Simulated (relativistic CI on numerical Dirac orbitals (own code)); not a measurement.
# Electric-dipole lines of Hs41+

Method of calculation: Dirac-Coulomb-Breit CI, KLI orbitals optimised for each configuration, a model potential for QED, unscaled Slater integrals (own radial code, finite nucleus).

CI space (outside the closed core [Kr] 4d10): 4f¹⁴5s²5p⁵, 4f¹⁴5s5p⁶, 4f¹⁴5s²5p⁴5d, 4f¹⁴5s²5p⁴5f, 4f¹⁴5s5p⁵5d, 4f¹⁴5s²5p⁴5g, 4f¹⁴5s5p⁵5f, 4f¹⁴5s²5p³5d5f, 4f¹⁴5s5p⁵5g, 4f¹⁴5s²5p⁴6s, 4f¹³5s²5p⁶, 4f¹⁴5p⁶5d, 4f¹⁴5s5p⁴5d². Double excitations out of closed p, d and f shells are left out; levels of such configurations are missing from the list, as are those of other unlisted configurations, and high levels can miss mixing partners.

```tsv
λ vac (Å)	Lower	Upper	A (s⁻¹)	log gf	S velocity/length
26.242	4f¹⁴5s²5p⁵ ²P°3/2 [1]	4f¹⁴5s²5p⁴6s ²P3/2 [47]	6.48e+12	0.43	0.92
33.577	4f¹⁴5s²5p⁵ ²P°3/2 [1]	4f¹⁴5s²5p⁴5d ²P3/2 [21]	6.12e+12	0.62	0.85
33.594	4f¹⁴5s²5p⁵ ²P°3/2 [1]	4f¹⁴5s²5p⁴5d ²S1/2 [20]	8.70e+12	0.47	0.88
33.624	4f¹⁴5s²5p⁵ ²P°3/2 [1]	4f¹⁴5s²5p⁴5d ²D5/2 [19]	6.35e+12	0.81	0.88
33.815	4f¹⁴5s²5p⁵ ²P°1/2 [12]	4f¹⁴5s²5p⁴5d ²D3/2 [91]	4.80e+12	0.52	0.88
37.727	4f¹⁴5s²5p⁴5d ²F7/2 [7]	4f¹⁴5s5p⁵5d ²F°7/2 [56]	1.01e+12	0.24	1.08
37.781	4f¹⁴5s²5p⁴5d ⁴D5/2 [3]	4f¹⁴5s5p⁵5d ²D°3/2 [51]	2.32e+12	0.30	1.06
37.835	4f¹⁴5s²5p⁴5d ⁴F9/2 [8]	4f¹⁴5s5p⁵5d ²F°7/2 [56]	2.66e+12	0.66	1.07
37.973	4f¹⁴5s²5p⁴5d ²F7/2 [5]	4f¹⁴5s5p⁵5d ²F°5/2 [50]	3.26e+12	0.63	1.08
38.489	4f¹⁴5s²5p⁴5d ²D5/2 [13]	4f¹⁴5s5p⁵5d ²P°3/2 [59]	3.29e+12	0.47	1.09
38.703	4f¹⁴5s²5p⁴5d ²D5/2 [10]	4f¹⁴5s5p⁵5d ²D°5/2 [57]	2.87e+12	0.59	1.11
38.870	4f¹⁴5s²5p⁴5d ²D3/2 [6]	4f¹⁴5s5p⁵5d ²D°3/2 [51]	2.07e+12	0.27	1.12
38.889	4f¹⁴5s²5p⁴5d ²D3/2 [6]	4f¹⁴5s5p⁵5d ²F°5/2 [50]	1.58e+12	0.33	1.06
39.163	4f¹⁴5s²5p⁴5d ²F7/2 [7]	4f¹⁴5s5p⁵5d ²D°5/2 [53]	1.92e+12	0.42	1.12
39.290	4f¹⁴5s²5p⁴5d ⁴D5/2 [3]	4f¹⁴5s5p⁵5d ⁴D°5/2 [44]	1.71e+12	0.38	1.06
39.407	4f¹⁴5s²5p⁴5d ²F7/2 [5]	4f¹⁴5s5p⁵5d ⁴F°7/2 [45]	1.97e+12	0.56	1.11
39.930	4f¹⁴5s²5p⁵ ²P°3/2 [1]	4f¹⁴5s5p⁶ ²S1/2 [14]	2.67e+12	0.11	1.06
39.976	4f¹⁴5s²5p⁴5d ⁴F9/2 [8]	4f¹⁴5s5p⁵5d ⁴F°9/2 [52]	1.81e+12	0.64	1.13
52.529	4f¹⁴5s²5p⁴5d ⁴F5/2 [17]	4f¹⁴5s²5p⁴5f ⁴G°7/2 [127]	1.20e+12	0.60	1.12
52.641	4f¹⁴5s²5p⁴5d ²G7/2 [18]	4f¹⁴5s²5p⁴5f ²H°9/2 [131]	1.39e+12	0.76	1.14
52.875	4f¹⁴5s²5p⁴5d ²F7/2 [5]	4f¹⁴5s²5p⁴5f ²G°9/2 [27]	1.40e+12	0.77	1.13
53.018	4f¹⁴5s²5p⁴5d ⁴D5/2 [3]	4f¹⁴5s²5p⁴5f ⁴F°7/2 [25]	9.28e+11	0.50	1.10
53.027	4f¹⁴5s²5p⁴5d ⁴D3/2 [2]	4f¹⁴5s²5p⁴5f ²F°5/2 [22]	6.82e+11	0.24	1.07
53.080	4f¹⁴5s²5p⁴5d ²D3/2 [6]	4f¹⁴5s²5p⁴5f ²F°5/2 [33]	1.05e+12	0.42	1.09
54.431	4f¹⁴5s²5p⁴5d ²D5/2 [19]	4f¹⁴5s²5p⁴5f ²G°7/2 [138]	9.64e+11	0.53	1.21
57.145	4f¹⁴5s²5p⁴5f ²G°9/2 [27]	4f¹⁴5s²5p³5d5f ²H11/2 [155]	1.59e+12	0.97	0.74
57.310	4f¹⁴5s5p⁶ ²S1/2 [14]	4f¹⁴5s5p⁵5d ²P°3/2 [59]	1.69e+12	0.52	0.91
58.496	4f¹⁴5s²5p⁴5f ²F°7/2 [37]	4f¹⁴5s²5p³5d5f ²G9/2 [167]	1.66e+12	0.93	0.70
58.565	4f¹⁴5s²5p⁴5d ⁴D7/2 [24]	4f¹⁴5s²5p⁴5f ⁴F°9/2 [140]	1.24e+12	0.80	1.08
58.612	4f¹⁴5s²5p⁴5f ²G°9/2 [27]	4f¹⁴5s²5p³5d5f ⁴G11/2 [144]	9.62e+11	0.77	0.76
58.976	4f¹⁴5s²5p⁴5d ²G9/2 [30]	4f¹⁴5s²5p⁴5f ²H°11/2 [147]	1.11e+12	0.84	1.14
59.024	4f¹⁴5s²5p⁴5d ⁴F9/2 [8]	4f¹⁴5s²5p⁴5f ⁴G°11/2 [34]	1.14e+12	0.86	1.13
59.051	4f¹⁴5s²5p⁵ ²P°1/2 [12]	4f¹⁴5s²5p⁴5d ²P1/2 [41]	2.69e+12	0.45	0.75
59.082	4f¹⁴5s²5p⁴5d ²F7/2 [7]	4f¹⁴5s²5p⁴5f ²G°9/2 [32]	9.52e+11	0.70	1.11
59.129	4f¹⁴5s²5p⁴5d ²D5/2 [10]	4f¹⁴5s²5p⁴5f ²F°7/2 [39]	8.36e+11	0.54	1.10
59.148	4f¹⁴5s²5p⁴5f ⁴F°7/2 [25]	4f¹⁴5s²5p³5d5f ²G9/2 [135]	9.97e+11	0.72	0.76
59.547	4f¹⁴5s²5p⁴5f ⁴G°11/2 [34]	4f¹⁴5s²5p³5d5f ⁴H13/2 [152]	1.83e+12	1.13	0.75
59.717	4f¹⁴5s²5p⁴5f ⁴F°7/2 [25]	4f¹⁴5s²5p³5d5f ²G9/2 [133]	7.30e+11	0.59	0.77
60.080	4f¹⁴5s²5p⁴5f ²F°5/2 [22]	4f¹⁴5s²5p³5d5f ²F7/2 [122]	8.92e+11	0.59	0.76
60.105	4f¹⁴5s²5p⁵ ²P°1/2 [12]	4f¹⁴5s²5p⁴5d ²D3/2 [40]	1.97e+12	0.63	0.79
60.564	4f¹⁴5s²5p⁵ ²P°3/2 [1]	4f¹⁴5s²5p⁴5d ²D5/2 [13]	1.75e+12	0.76	0.81
61.637	4f¹⁴5s²5p⁵ ²P°3/2 [1]	4f¹⁴5s²5p⁴5d ²P3/2 [11]	1.24e+12	0.45	0.73
62.233	4f¹⁴5s²5p⁴5f ²F°7/2 [39]	4f¹⁴5s²5p³5d5f ²G9/2 [156]	1.31e+12	0.88	0.78
62.883	4f¹⁴5s²5p⁴5d ²D5/2 [13]	4f¹⁴5s²5p⁴5f ²F°7/2 [37]	5.83e+11	0.44	1.34
63.415	4f¹⁴5s²5p⁴5f ²G°9/2 [32]	4f¹⁴5s²5p³5d5f ⁴G11/2 [124]	8.60e+11	0.79	0.83
```

Terms are leading LS components. Brackets give the number of a level in order of energy, since labels repeat. The list gives strong lines, with weight on those to low levels, among the lowest 200 of 748 levels, so that lines to higher ones, which can be the strongest, are missing. Levels whose partners in the same complex of configurations lie outside the list can be far off, and so can their lines. Rates are taken at the computed energies, electric ones in the length gauge. A velocity-to-length ratio far from 1 marks an uncertain rate.

At this charge energies of transitions that change n are usually good to better than 1 %, and those within a shell (Δn = 0) to a few per cent.

LS names give the leading component of a level, which can be under half, so a name can repeat, a term be missing and a line seem to break the LS rules.

Cost: the run behind this took 1.2 s (wall time) on one thread of Arm Neoverse V1. The host was shared with other jobs.
